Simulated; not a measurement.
Species: Al+. Configuration: [Ne] 3s1 3d1 (not the ground configuration).

Calculated with a radial shooting solver on a logarithmic mesh with Libxc functionals: non-relativistic Kohn-Sham, LDA (Slater exchange, Perdew-Wang correlation), spin-polarised, spherical densities, point nucleus; open shells are filled with parallel spins first.

Energy parts (hartree):
total: -240.67823
kinetic: 240.06636
electron-nucleus: -570.56662
Hartree: 106.97046
exchange-correlation: -17.14843

Orbitals (lengths in bohr, moments of r in powers of bohr; r(max) is where P^2 peaks):
| orbital | occ. | eigenvalue (hartree) | r(max) | <r> | <r^4> |
|---|---|---|---|---|---|
| 1s up | 1 | -55.65676 | 0.07896 | 0.1209 | 0.001003 |
| 1s down | 1 | -55.65178 | 0.07896 | 0.1210 | 0.001003 |
| 2s up | 1 | -4.41441 | 0.4992 | 0.6299 | 0.4258 |
| 2s down | 1 | -4.40651 | 0.4992 | 0.6288 | 0.4199 |
| 2p up | 3 | -3.04454 | 0.4274 | 0.6031 | 0.4891 |
| 2p down | 3 | -3.03597 | 0.4273 | 0.6009 | 0.4756 |
| 3s up | 1 | -0.66218 | 1.946 | 2.280 | 58.02 |
| 3s down | 0 | -0.57586 | 1.929 | 2.301 | 63.00 |
| 3p up | 0 | -0.43724 | 2.271 | 2.708 | 122.7 |
| 3p down | 0 | -0.35597 | 2.295 | 2.827 | 156.7 |
| 4s up | 0 | -0.19421 | 5.241 | 5.616 | 1837 |
| 3d up | 1 | -0.18680 | 3.335 | 4.075 | 679.8 |
| 4s down | 0 | -0.16576 | 5.618 | 6.096 | 2557 |
| 3d down | 0 | -0.13408 | 4.120 | 4.993 | 1569 |
| 4d up | 0 | -0.06708 | 9.313 | 9.820 | 18930 |
| 4d down | 0 | -0.05479 | 11.15 | 11.54 | 36970 |
| 4f up | 0 | -0.05187 | 8.054 | 9.605 | 18340 |
| 4f down | 0 | -0.04473 | 9.557 | 11.31 | 33920 |

The highest occupied level is 3d up at -5.083 eV. The configuration is held as typed, so some empty levels lie below it. Virial ratio -V/T = 2.00255. The electron density at the nucleus is 1391 e/bohr^3. The spin density at the nucleus is 3.889 e/bohr^3 (1s 0.057, 2s -0.074, 3s 3.906), a Fermi contact field of 204 T. Summed over all electrons, <r^2> = 29.32 bohr^2, which gives a Langevin (diamagnetic) susceptibility term of -23.2 x 10^-6 cm^3/mol. Spin moment in Bohr magnetons: 2.

The calculation behind this took 0.16 s on one thread (processor not recorded).
